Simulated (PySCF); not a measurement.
Intended: H₅InO₃, singlet, at a GFN2-xTB geometry (such geometries of metal compounds can be far from the true shape) (all electrons, no relativity), PySCF with CASSCF(8,6)/STO-3G.

Input for PySCF:
```python
from pyscf import gto, scf, mcscf
import numpy

mol = gto.M(
    atom='''
In    0.34537210   -0.16310239   -0.16856904
H     1.38512798   -1.37089507   -0.65964208
O     0.56593430    0.84862428    1.50593481
H     1.41627780    1.22711990    1.70948059
O    -0.87769675    0.78237312   -1.38774104
H    -0.53561440    1.13754360   -2.20297565
O    -1.64562167   -0.72100929    0.83749472
H    -2.10650215   -0.15650139    0.19918561
H    -1.42344903   -0.12515469    1.56832653
''',
    basis='sto-3g',
    verbose=4,
)

mf = scf.RHF(mol)
mf.kernel()
mc = mcscf.CASSCF(mf, 8, 6)
mc.fix_spin_(ss=0.0)
mc.kernel()
occ = numpy.linalg.eigvalsh(mc.fcisolver.make_rdm1(mc.ci, mc.ncas, mc.nelecas))[::-1]
ss = mc.fcisolver.spin_square(mc.ci, mc.ncas, mc.nelecas)[0]
print('natural occupations', occ.round(4), ' <S^2>', round(ss, 4))
```

What the program printed (banner, timings and long lists left out):

```
PySCF version 2.14.0

[INPUT] verbose = 4
[INPUT] num. atoms = 9
[INPUT] num. electrons = 78
[INPUT] charge = 0
[INPUT] spin (= nelec alpha-beta = 2S) = 0
[INPUT] symmetry False subgroup None
[INPUT] Mole.unit = angstrom
[INPUT] Symbol           X                Y                Z      unit          X                Y                Z       unit  Magmom
[...]
nuclear repulsion = 426.405439751613
number of shells = 25
number of NR pGTOs = 141
number of NR cGTOs = 47
basis = sto-3g
ecp = {}

******** <class 'pyscf.scf.hf.RHF'> ********
method = RHF
initial guess = minao
damping factor = 0
level_shift factor = 0
DIIS = <class 'pyscf.scf.diis.CDIIS'>
diis_start_cycle = 1
diis_space = 8
diis_damp = 0
SCF conv_tol = 1e-09
SCF conv_tol_grad = None
SCF max_cycles = 50
direct_scf = True
direct_scf_tol = 1e-13
Set gradient conv threshold to 3.16228e-05
Initial guess from minao.
init E= -5891.83587736004
[...]
cycle= 1 E= -5907.09964108133  delta_E= -15.3  |g|= 0.719  |ddm|= 3.39
[...]
cycle= 2 E= -5907.29965878463  delta_E= -0.2  |g|= 0.164  |ddm|= 1.27
[...]
cycle= 3 E= -5907.31197177433  delta_E= -0.0123  |g|= 0.0407  |ddm|= 0.312
[...]
cycle= 4 E= -5907.3129059146  delta_E= -0.000934  |g|= 0.00732  |ddm|= 0.0866
[...]
cycle= 5 E= -5907.31294388416  delta_E= -3.8e-05  |g|= 0.00165  |ddm|= 0.0188
[...]
cycle= 6 E= -5907.31294620174  delta_E= -2.32e-06  |g|= 0.000567  |ddm|= 0.00463
[...]
cycle= 7 E= -5907.31294648746  delta_E= -2.86e-07  |g|= 9.58e-05  |ddm|= 0.002
[...]
cycle= 8 E= -5907.31294649741  delta_E= -9.96e-09  |g|= 2.05e-05  |ddm|= 0.000376
[...]
cycle= 9 E= -5907.31294649789  delta_E= -4.74e-10  |g|= 4.19e-06  |ddm|= 9.09e-05
[...]
Extra cycle  E= -5907.31294649788  delta_E= 1.82e-12  |g|= 1.99e-06  |ddm|= 1.07e-05
converged SCF energy = -5907.31294649788

******** <class 'pyscf.mcscf.mc1step.CASSCF'> ********
CAS (3e+3e, 8o), ncore = 36, nvir = 3
max_cycle_macro = 50
max_cycle_micro = 4
conv_tol = 1e-07
conv_tol_grad = None
orbital rotation max_stepsize = 0.02
orbital rotation threshold for CI restart = 0.01
augmented hessian ah_max_cycle = 30
augmented hessian ah_conv_tol = 1e-12
augmented hessian ah_linear dependence = 1e-14
augmented hessian ah_level shift = 1e-08
augmented hessian ah_start_tol = 2.5
augmented hessian ah_start_cycle = 3
augmented hessian ah_grad_trust_region = 3
kf_trust_region = 3
kf_interval = 4
ci_response_space = 4
ci_grad_trust_region = 3
with_dep4 0
natorb = False
canonicalization = True
sorting_mo_energy = False
[...]
CASCI E = -5907.32707867846  S^2 = 0.0000000
[...]
               |grad[o]|=0.0159  |grad[c]|=0.0291  |ddm|=0.0271  |maxRot[o]|=0.196
macro iter   8 ( 21 JK    4 micro), CASSCF E = -5907.36313425410  dE = -3.68909206e-03  S^2 = 0.0000000
               |grad[o]|=0.0159  |grad[c]|=0.025  |ddm|=0.0127  |maxRot[o]|=0.0879
macro iter   9 ( 21 JK    4 micro), CASSCF E = -5907.36392147855  dE = -7.87224443e-04  S^2 = 0.0000000
               |grad[o]|=0.0113  |grad[c]|=0.0177  |ddm|=0.00598  |maxRot[o]|=0.0703
macro iter  10 (  7 JK    2 micro), CASSCF E = -5907.36635599497  dE = -2.43451642e-03  S^2 = 0.0000000
               |grad[o]|=0.00906  |grad[c]|=0.0237  |ddm|=0.0128  |maxRot[o]|=0.0687
macro iter  11 (  6 JK    2 micro), CASSCF E = -5907.36705085433  dE = -6.94859359e-04  S^2 = 0.0000000
               |grad[o]|=0.00488  |grad[c]|=0.011  |ddm|=0.0076  |maxRot[o]|=0.0499
macro iter  12 ( 18 JK    4 micro), CASSCF E = -5907.36716653121  dE = -1.15676883e-04  S^2 = 0.0000000
               |grad[o]|=0.00233  |grad[c]|=0.00278  |ddm|=0.00364  |maxRot[o]|=0.158
macro iter  13 ( 21 JK    4 micro), CASSCF E = -5907.36726430666  dE = -9.77754516e-05  S^2 = 0.0000000
               |grad[o]|=0.000763  |grad[c]|=0.00165  |ddm|=0.000476  |maxRot[o]|=0.308
macro iter  14 ( 21 JK    4 micro), CASSCF E = -5907.36733582512  dE = -7.15184560e-05  S^2 = 0.0000000
               |grad[o]|=0.000484  |grad[c]|=0.00108  |ddm|=0.000402  |maxRot[o]|=0.309
macro iter  15 ( 11 JK    2 micro), CASSCF E = -5907.36734230955  dE = -6.48442983e-06  S^2 = 0.0000000
               |grad[o]|=0.000241  |grad[c]|=0.000385  |ddm|=0.000245  |maxRot[o]|=0.112
macro iter  16 (  6 JK    1 micro), CASSCF E = -5907.36734256427  dE = -2.54719453e-07  S^2 = 0.0000000
               |grad[o]|=9.18e-05  |grad[c]|=0.000308  |ddm|=6.68e-05  |maxRot[o]|=0.0212
macro iter  17 (  4 JK    1 micro), CASSCF E = -5907.36734260154  dE = -3.72656359e-08  S^2 = 0.0000000
               |grad[o]|=0.000105  |grad[c]|=8.89e-05  |ddm|=2.59e-05  |maxRot[o]|=0.00558
1-step CASSCF converged in  17 macro (283 JK  56 micro) steps
CASSCF canonicalization
Density matrix diagonal elements [1.97250013 1.97279398 1.97515305 0.00950977 0.02716062 0.02027269
 0.00675701 0.01585275]
CASSCF energy = -5907.36734260154
CASCI E = -5907.36734260154  E(CI) = -8.50963240511464  S^2 = 0.0000000
natural occupations [1.9773e+00 1.9742e+00 1.9715e+00 3.1300e-02 2.5500e-02 1.9100e-02
 8.0000e-04 2.0000e-04]  <S^2> 0.0
```

### Question
Why isn't this the intended calculation, and what should change?

### Answer
The numbers of orbitals and electrons are swapped; PySCF takes orbitals first. The run ends without an error, but with the wrong result: -5907.36734 Eh against -5907.34327 Eh for the correct input (-15.11 kcal/mol). Mend: CASSCF(mf, 6, 8).
```diff
 mf.kernel()
-mc = mcscf.CASSCF(mf, 8, 6)
+mc = mcscf.CASSCF(mf, 6, 8)
 mc.fix_spin_(ss=0.0)
```
